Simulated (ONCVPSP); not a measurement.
**Transferability test, ONCV potential for Th**

```
Element                 : thorium (Th)
Generator               : ONCVPSP 4.0.1
Type                    : optimised norm-conserving Vanderbilt (ONCV)
Functional              : LDA (Perdew-Zunger)
Relativity              : fully relativistic
Frozen core             : [Xe] 4f14 5d10
Valence charge          : 12
Reference configuration : 6s2 6p6 6d2 7s1.75 7p0.25
Partial waves           : 6s+7s: rc 2.10 bohr, ncon 5, nbas 10, qcut 4.6 1/bohr, 2 projectors; 6p+7p: rc 2.65 bohr, ncon 5, nbas 8, qcut 5.9 1/bohr, 2 projectors; 6d: rc 4.00 bohr, ncon 4, nbas 8, qcut 4.5 1/bohr, 3 projectors, debl 1.9 Ha; f scattering state at 0.05 Ha: rc 4.35 bohr, ncon 4, nbas 7, qcut 2.9 1/bohr, 2 projectors, debl 3.9 Ha
Local potential         : polynomial inside 1.70 bohr (lpopt 2, dvloc0 0 Ha)
Core correction         : Teter function, fcfact 2, rcfact 1.3
```

Open shells are filled in proportion to 2j + 1.

In the f channel the program set the typed energies aside and used -0.143, 3.757 Ha (j = l + 1/2; the other j can differ).

Energies are relative to the spin-unpolarised reference configuration 6s2 6p6 6d2 7s1.75 7p0.25; without spin polarisation the order of configurations can differ from experiment. Not all tests gave a result: 1 of 4 tests not solved or not reliable.

| valence configuration | charge | ΔE all-electron (eV) | error AE − PS (meV) |
| --- | --- | --- | --- |
| 6s2 6p6 6d2 7s2 7p0 | 0 | -0.797 | 0.0 |
| 6s2 6p6 6d2 7s1 7p0 | +1 | 6.295 | -0.3 |
| 6s2 6p6 6d2 7s0 7p0 | +2 | 18.764 | -2.3 |

Note: no bound ghost flagged but for a GHOST(-) flag that falls on a real empty level of the atom; GHOST(+) flagged for s at 113.6 eV.

Cost: the ONCVPSP run behind this took 9.7 s on one thread (processor not recorded).
